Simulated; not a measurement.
The gradient vanishes at this geometry of CH6, reached from a start meant as CH6, here in pieces CH5 + H (point group C4v).

```xyz
7

C      0.0000     0.4379     0.0000
H      0.0000    -0.1728     0.9390
H      0.0000    -0.1728    -0.9390
H      0.9390    -0.1728     0.0000
H      0.0000     1.5121     0.0000
H     -0.9390    -0.1728     0.0000
H      0.0000    -1.9887     0.0000
```
Charge 0, spin multiplicity 1.

**Question.** A frequency calculation with Hartree-Fock/def2-TZVP, restricted follows. What does it show?

**Answer.** Saddle of order 2, 907i, 907i cm⁻¹. Harmonic wavenumbers (cm⁻¹): 907i, 907i, 500, 500, 513, 1008, 1356, 1356, 1435, 1455, 2607, 2903 (the lowest ones). The lowest imaginary mode moves mainly H2, H3, H4, H6, H7. Stepping along the imaginary modes and relaxing lowers the energy by 6.98 eV: it ends as separated CH4 + H2 (closest contact H3···H4 3.6 Å), SMILES C.[H][H], and the point group is then C3v (minimum of the loosely bound pieces). At the end point: Distances between the pieces and their soft modes are only loosely converged.
